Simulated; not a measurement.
Program: an electronic-structure code. Geometries: PBE0-D4/def2-TZVP. ΔE: electronic, gas phase. CCSD(T)/CBS is the MP2 limit (def2-TZVPP, def2-QZVPP) plus CCSD(T) − MP2 in def2-TZVPP, frozen cores. Functionals use def2-TZVPP. HSE06 is defined as in plane-wave codes. Elements past krypton have def2 core potentials. For Ga, Hf outer-core shells are correlated without core-valence functions, which leaves a few kJ/mol of doubt a bond. Scalar relativity is left out up to krypton. Each species was taken in one conformer, which may not be the lowest.

Consider the redistribution: `CC(C)[NH][Ga]([Cl])[Cl]` + `[OH][Hf]([F])([Cl])[Cl]` → `[OH][Ga]([Cl])[Cl]` + `CC(C)[NH][Hf]([F])([Cl])[Cl]`.

`CC(C)[NH][Ga]([Cl])[Cl]`:

Cartesian coordinates in Å:
```
C 0.505 -1.447 0.799
C 0.089 -0.028 0.437
C 1.160 0.980 0.826
N -0.238 0.075 -0.976
Ga -1.822 0.509 -1.690
Cl -3.478 0.940 -0.425
Cl -2.085 0.603 -3.797
H -0.283 -2.158 0.547
H 1.408 -1.732 0.249
H 0.723 -1.533 1.866
H -0.824 0.212 0.993
H 0.837 1.997 0.594
H 1.386 0.923 1.893
H 2.087 0.785 0.277
H 0.535 -0.126 -1.593
```

`[OH][Hf]([F])([Cl])[Cl]`:

```xyz
6

O     0.418   -1.382    0.261
Hf   -0.187    0.371   -0.091
F    -2.007    0.297   -0.610
Cl    1.066    1.308   -1.837
Cl    0.002    1.680    1.844
H     0.707   -2.273    0.433
```

`[OH][Ga]([Cl])[Cl]`:

Z-matrix (Å, degrees):
```
Ga
O 1 1.765
Cl 1 2.123 2 120.6
Cl 1 2.109 2 118.8 3 -180.0
H 2 0.961 1 112.9 3 -0.1
```

`CC(C)[NH][Hf]([F])([Cl])[Cl]`:

Z-matrix (Å, degrees):
```
Hf
Cl 1 2.346
N 1 1.999 2 105.8
F 1 1.901 2 112.6 3 -119.3
Cl 1 2.356 2 111.7 3 118.5
C 1 3.161 2 125.4 3 -5.3
H 1 2.625 2 86.1 3 4.3
C 6 1.519 1 81.4 2 -167.3
C 6 1.520 1 123.2 2 -57.3
H 6 1.099 1 119.9 2 86.9
H 8 1.091 6 110.7 1 -178.4
H 8 1.095 6 111.3 1 -59.2
H 8 1.095 6 111.0 1 62.3
H 9 1.093 6 110.3 1 -33.7
H 9 1.093 6 110.8 1 -153.9
H 9 1.093 6 111.1 1 86.2
```

| level | ΔE (kJ/mol) | difference from CCSD(T)/CBS |
| --- | --- | --- |
| LDA (SPW92) | 52.9 | -1.4 |
| revPBE-D4 | 49.3 | -5.0 |
| PBE0-D4 | 52.5 | -1.8 |
| B2PLYP | 53.4 | -0.9 |
| r2SCAN0 | 53.1 | -1.2 |
| HSE06 | 53.0 | -1.3 |
| RPA@PBE/def2-TZVPP | 44.2 | -10.1 |
| CCSD(T)/def2-SVP | 52.5 | -1.8 |
| HF/CBS(def2) | 62.9 | 8.6 |
| MP2/CBS(def2) | 53.9 | -0.4 |
| CCSD(T)/CBS | 54.3 | 0 |

What do rigid-rotor, harmonic-oscillator terms from PBE0-D4/def2-TZVP frequencies (298.15 K, 1 bar) make of the CCSD(T)/CBS value? (Best estimate.)

Computed: ΔZPE = +2.1 kJ/mol, ΔH = +55.0 kJ/mol, ΔS = -16 J/(mol·K), ΔG = +59.7 kJ/mol. Modes under 50 cm⁻¹ make the entropy rough.

Largest T1 diagnostic among the species: 0.015.

In def2-TZVPP, CCSD(T) changes the Hartree–Fock value by −14.5 kJ/mol (the triples alone add −2.8 kJ/mol) and MP2 changes it by −14.9 kJ/mol. From BLYP to BHLYP (50 % exact exchange), in def2-TZVPP and without D4, ΔE moves by +4.4 kJ/mol. Leaving LDA and LC-ωPBE aside and taking each functional with its dispersion term where it has one, the values, not all of them listed here, spread over 10.8 kJ/mol, from B97M-V to CAM-B3LYP-D4.

CCSD(T)/CBS has its own doubt, a few kJ/mol and more with outer-core shells, so smaller differences from it don't rank the levels.

Wall-clock times of runs on species here (5 to 16 atoms): revPBE-D4/def2-TZVPP single point (4 runs), 2.7 to 7.5 s each on 2 threads, plus one NVIDIA H100 GPU for 2 of the runs; PBE-D4/def2-TZVPP single point (4 runs), 3.2 to 8 s each on 2 threads, plus one NVIDIA H100 GPU for 2 of the runs; CCSD(T)/def2-SVP single point (4 runs), 2.1 to 11 s each on 2 threads, plus one NVIDIA H100 GPU for 2 of the runs; CCSD(T)/def2-QZVPP single point, 8.5 s on one NVIDIA H100 GPU, with 2 threads; CCSD(T)/def2-TZVPP single point (4 runs), 3.1 s to 2 min each on 2 threads, plus one NVIDIA H100 GPU for 3 of the runs; PBE0-D4/def2-TZVP vibrational analysis (4 runs), 2.3 to 4.8 min each on 2 threads, plus one NVIDIA H100 GPU for 2 of the runs. The processor was AMD EPYC 7R13 (where recorded). Some hosts and some GPUs were shared with other jobs. The program was a development build.
